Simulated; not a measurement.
Values are calculated unless marked as measured or tabulated.
Au4+, configuration [Kr] 4d10 4f14 5p6 5d7 6d2 (not the ground configuration). Level of theory: Dirac Kohn-Sham, LDA (Slater exchange, Perdew-Wang correlation), spin-unpolarised, spherical densities, point nucleus; open shells are shared between the two j in proportion to 2j + 1 (a radial shooting solver on a logarithmic mesh with Libxc functionals).

X-ray form factor f0, the Fourier transform of the density (f0(0) = 75):

| sin(theta)/lambda (1/angstrom) | f0 (electrons) |
|---|---|
| 0.05 | 74.100 |
| 0.1 | 71.778 |
| 0.15 | 68.772 |
| 0.2 | 65.571 |
| 0.25 | 62.316 |
| 0.3 | 59.032 |
| 0.4 | 52.648 |
| 0.5 | 47.005 |
| 0.6 | 42.248 |
| 0.8 | 34.625 |
| 1 | 28.567 |
| 1.25 | 22.811 |
| 1.5 | 18.943 |
| 2 | 14.775 |

Cost: the run behind this needed 0.25 s of wall time on one thread (processor not recorded).
